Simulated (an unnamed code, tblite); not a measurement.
Cost and result up the ladder for Sn(N(SiH3)2)2 (Si4SnN2H12) (19 atoms). The state is a singlet with charge 0. Geometry: r2SCAN-D4/def2-SVP.

```tsv
atom	x (Å)	y (Å)	z (Å)
Sn1	-1.714	-0.279	0.762
N2	-0.461	-1.488	-0.384
Si3	-0.984	-3.107	-0.808
Si4	1.114	-0.907	-0.921
H5	-1.093	-3.297	-2.288
H6	-2.339	-3.314	-0.202
H7	-0.062	-4.157	-0.275
H8	1.748	-2.024	-1.692
H9	2.017	-0.568	0.219
H10	1.010	0.272	-1.831
N11	-0.346	1.358	0.734
Si12	-0.553	2.567	-0.502
Si13	0.673	1.531	2.134
H14	-1.151	3.840	0.018
H15	-1.507	2.004	-1.518
H16	0.728	2.919	-1.187
H17	2.119	1.698	1.785
H18	0.517	0.272	2.943
H19	0.283	2.681	3.013
```

The unnamed code on 4 threads of Intel Xeon on a shared host; xTB runs through tblite. Times are rough, summed over both states, and most runs start from the orbitals of an earlier one. PBE0-D4/def2-TZVP serves as the yardstick here, not as an exact answer. The other state is a doublet.

In the def2 sets Sn takes a core potential; there is no spin–orbit coupling. The xTB rows come from tblite. B3LYP takes the VWN-RPA correlation. HOMO above LUMO, or a gap near zero within one spin, warns that the state may not be the lowest or that an electron is smeared out.

Raw xTB energies of ions are shifted by several eV.

```json
{"level": "GFN2-xTB", "functions": "65", "wall time": "–", "vertical IE (eV)": "12.14", "difference from PBE0-D4/def2-TZVP (eV)": "3.52", "remarks": "–"}
{"level": "GFN1-xTB", "functions": "77", "wall time": "–", "vertical IE (eV)": "13.12", "difference from PBE0-D4/def2-TZVP (eV)": "4.49", "remarks": "–"}
{"level": "PBE-D4/def2-TZVP", "functions": "332", "wall time": "22 s", "vertical IE (eV)": "8.35", "difference from PBE0-D4/def2-TZVP (eV)": "-0.27", "remarks": "gap within one spin near zero (+1 doublet)"}
{"level": "B3LYP-D4/def2-TZVP", "functions": "332", "wall time": "37 s", "vertical IE (eV)": "8.64", "difference from PBE0-D4/def2-TZVP (eV)": "0.02", "remarks": "–"}
{"level": "PBE0-D4/def2-TZVP", "functions": "332", "wall time": "39 s", "vertical IE (eV)": "8.62", "difference from PBE0-D4/def2-TZVP (eV)": "0.00", "remarks": "–"}
```
